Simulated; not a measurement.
Harmonic frequencies (cm⁻¹) at PBE0-D4/def2-TZVP from the program: 76, 93, 115, 128, 148, 197, 337, 428, 493, 559, 566, 604, 648, 718, 810, 847, 872, 912, 938, 942, 1165, 1260, 1456, 1460, 2108, 2207, 2219, 2225, 2585, 2678, 3064, 3154, 3158.

Which molecule is it?
A. `C[SiH2][BH][GeH3]`
B. `[SiH3]C([SiH3])SS`
C. `[BH2][GeH2][SiH2]C`
D. `[BH2][GeH]([CH3])[SiH3]`

D.

Wall-clock times of runs on species here: PBE0-D4/def2-TZVP vibrational analysis (4 runs), 1.8 to 4.7 min each. They ran on 4 threads of various Arm Neoverse and Intel Xeon processors. Shared hosts; development build.
